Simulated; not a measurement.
Reaction (formal loss of a carbene): `C[CH](O)[GaH2]` → `[CH2]` (triplet) + `O[CH2][GaH2]`

Isolated molecules relaxed with PBE0-D4/def2-TZVP; ΔE leaves out vibrations. CBS: MP2 limit from def2 TZ/QZ plus the TZ coupled-cluster correction, frozen cores. This one scheme is used for every species. DFT in def2-TZVPP. Triplets are unrestricted, without spin–orbit coupling. For Ga outer-core shells are correlated without core-valence functions, which leaves a few kJ/mol of doubt a bond. Scalar relativity is left out up to krypton. One conformer a species, not always the lowest. Close contacts that the SMILES don't draw, and that count in the energies: Ga···O 2.32 Å in `C[CH](O)[GaH2]`.

`C[CH](O)[GaH2]`:

Z-matrix (Å, degrees):
```
C
C 1 1.501
H 1 1.093 2 109.9
H 1 1.097 2 111.7 3 119.5
H 1 1.095 2 111.8 3 -118.8
O 2 1.475 1 112.0 3 -177.7
Ga 2 1.972 1 123.6 3 85.4
H 2 1.090 1 111.4 3 -60.4
H 6 0.963 2 107.9 1 -24.7
H 7 1.573 2 114.5 1 30.6
H 7 1.565 2 121.2 1 -161.6
```

`[CH2]` (triplet):

Z-matrix (Å, degrees):
```
C
H 1 1.079
H 1 1.079 2 134.9
```

`O[CH2][GaH2]`:

```xyz
8

O    -0.593   -0.556    1.215
C    -0.657   -0.197   -0.169
Ga    1.174    0.550   -0.421
H    -1.433   -0.936    1.485
H    -1.445    0.542   -0.355
H    -0.850   -1.072   -0.801
H     1.445    2.071   -0.135
H     2.360   -0.402   -0.819
```

CCSD(T)/CBS gives +451.6 kJ/mol.

Question: Another level gave +421.9 kJ/mol. Which?
A. BLYP/def2-TZVPP
B. RPA@PBE/def2-TZVPP
C. PBE-QIDH/def2-TZVPP
D. r2SCAN0/def2-TZVPP

Answer: D. r2SCAN0 421.9, PBE-QIDH 443.9, RPA@PBE/def2-TZVPP 432.7, BLYP 428.2 kJ/mol.

Largest T1 diagnostic among the species: 0.013.

From r2SCAN to r2SCAN0 (25 % exact exchange), in def2-TZVPP and without D4, ΔE moves by −10.3 kJ/mol. At CCSD(T), def2-SVP lies −15.3 kJ/mol from the extrapolated value and def2-TZVPP −12.0 kJ/mol. In def2-TZVPP, CCSD(T) changes the Hartree–Fock value by +156.3 kJ/mol (the triples alone add +15.1 kJ/mol) and MP2 changes it by +169.4 kJ/mol.

CCSD(T)/CBS has its own doubt, a few kJ/mol and more with outer-core shells, so smaller differences from it don't rank the levels.

Wall-clock times of runs on species here (3 to 11 atoms): PBE0-D4/def2-TZVPP single point (3 runs), 0.5 to 4.1 s each on 2 threads; CCSD(T)/def2-SVP single point (3 runs), 0.46 to 11 s each on 2 threads; CCSD(T)/def2-TZVPP single point (3 runs), 1 to 33 s each on 2 threads, plus one NVIDIA H100 GPU for one of the runs; PBE0-D4/def2-TZVP relaxation (3 runs), 2.4 to 58 s each on 2 threads, plus one NVIDIA H100 GPU for one of the runs; PBE0-D4/def2-TZVP vibrational analysis (3 runs), 1.9 to 75 s each on 2 threads, plus one NVIDIA H100 GPU for one of the runs. They ran on AMD EPYC 7R13 or Intel Xeon Platinum 8488C. The hosts and some GPUs were shared with other jobs. The program was a development build.
